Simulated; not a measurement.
Q: All-electron atom: Ra LVIII in [Ar] 3d10 4s2 4p1. Calculated with a radial shooting solver on a logarithmic mesh with Libxc functionals: scalar-relativistic Kohn-Sham, SCAN, spin-polarised, spherical densities, finite nucleus; open shells are filled with parallel spins first (spin-orbit coupling, left out, can overturn this in heavy ions); meta-GGA in the generalised Kohn-Sham scheme; Fermi nuclear charge, rms radius 5.7211 fm. Some entries of the table are withheld. Estimate them.

orbital,occ.,eigenvalue (eV),r(max) (bohr)
1s up,1,-107586.0,0.008782
1s down,1,-107584.5,0.008782
2s up,1,-22485.88,0.05157
2s down,1,-22485.02,0.05157
2p up,3,-19473.42,0.04357
2p down,3,-19472.04,0.04358
3s up,1,(1),0.1444
3s down,1,(2),0.1444
3p up,3,-7043.599,0.1456
3p down,3,-7042.043,0.1456
3d up,5,-6278.043,0.1184
3d down,5,-6276.191,0.1184
4s up,1,-3880.174,(3)
4s down,1,-3868.988,(4)
4p up,1,(5),0.3158

A: 
(1) 3s up eigenvalue (eV): -7903.446
(2) 3s down eigenvalue (eV): -7902.265
(3) 4s up r(max) (bohr): 0.3036
(4) 4s down r(max) (bohr): 0.3035
(5) 4p up eigenvalue (eV): -3554.386

Run time: the run behind this took 0.7 s of wall time on one thread (processor not recorded).
